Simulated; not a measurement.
Reactions of `[CH3][Ga]([NH2])[Cl]`.

Computed with an electronic-structure code on PBE0-D4/def2-TZVP structures; ΔE is electronic, products minus reactants. CCSD(T)/CBS is the MP2 limit (def2-TZVPP, def2-QZVPP) plus CCSD(T) − MP2 in def2-TZVPP, frozen cores. This one scheme is used for every species, atoms too. For atomizations the MP2-based limit and the directly extrapolated one differ by several kJ/mol either way, and by 10 to 25 for some Ge, Se and Sn compounds, so smaller differences from it don't rank the levels. Functionals use def2-TZVPP. No spin–orbit coupling; open shells (•) take unrestricted orbitals. Spin–orbit coupling would lower the free atoms: a little for C, Cl; clearly for Ga. For Ga outer-core shells are correlated without core-valence functions, so the limit isn't a true one: a few kJ/mol of doubt a bond, and 10 to 20 or more in all where bonds break to atoms. Scalar relativity is left out up to krypton. One conformer a species, not always the lowest.

| reaction | ωB97M-V (kJ/mol) | ωB97X-V (kJ/mol) | B2PLYP (kJ/mol) | PBE-D4 (kJ/mol) | CCSD(T)/CBS(def2) (kJ/mol) |
| --- | --- | --- | --- | --- | --- |
| `[CH3][Ga]([NH2])[Cl]` + H₂ → `[CH3][GaH][NH2]` + HCl | 111 | 112 | 112 | 110 | 113 |
| `[CH3][Ga]([NH2])[Cl]` + `C#N` → `[CH3][Ga]([Cl])[C]#N` + NH₃ | 1 | 2 | 2 | 1 | 6 |
| `[CH3][Ga]([NH2])[Cl]` + CH₃OH → `C[O][Ga]([NH2])[Cl]` + CH₄ | -55 | -59 | -61 | -53 | -54 |
| `[CH3][Ga]([NH2])[Cl]` → `[NH2][GaH][CH2]Cl` | 206 | 206 | 209 | 198 | 208 |
| `[CH3][Ga]([NH2])[Cl]` + HCl → `[CH3][Ga]([Cl])[Cl]` + NH₃ | -79 | -77 | -78 | -79 | -73 |
| `[CH3][Ga]([NH2])[Cl]` + CH₃OH → `C[O][Ga]([CH3])[Cl]` + NH₃ | -10 | -11 | -12 | -13 | -9 |
| `[CH3][Ga]([NH2])[Cl]` + `CC(O)CF` → `[NH2][Ga]([F])[Cl]` + `CCC(C)O` | -106 | -108 | -111 | -101 | -109 |
| `[CH3][Ga]([NH2])[Cl]` → C• + Cl• + Ga• + 5 H• + N• | 3029 | 3039 | 2990 | 3063 | 3040 |
| `[CH3][Ga]([NH2])[Cl]` + `CCc1ccccc1` → `[CH3][Ga]([Cl])[c]1ccccc1` + `CCN` | 88 | 88 | 88 | 81 | 88 |
| `[CH3][Ga]([NH2])[Cl]` + `O[Si](F)(O[SiH3])O[SiH3]` → `[CH3][Ga]([NH2])[OH]` + `F[Si](Cl)(O[SiH3])O[SiH3]` | 85 | 84 | 85 | 77 | 83 |

Largest T1 diagnostic: 0.014, for `C#N`.

Wall times of runs on species here (2 to 18 atoms): PBE-D4/def2-TZVPP single point (22 runs), 0.1 to 12 s each on 2 to 4 threads, plus one NVIDIA H100 GPU for 4 of the runs; CCSD(T)/def2-QZVPP single point (6 runs), 0.15 to 87 s each on 2 threads; MP2/def2-QZVPP single point (16 runs), 6 to 26 s each on 2 to 4 threads, plus one NVIDIA H100 GPU for 5 of the runs; PBE0-D4/def2-TZVP vibrational analysis (17 runs), 0.15 s to 2.1 min each on 2 to 4 threads. They ran on various AMD EPYC, Arm Neoverse and Intel Xeon processors (where recorded). Some hosts and some GPUs were shared, so the times are rough. The program was a development build.
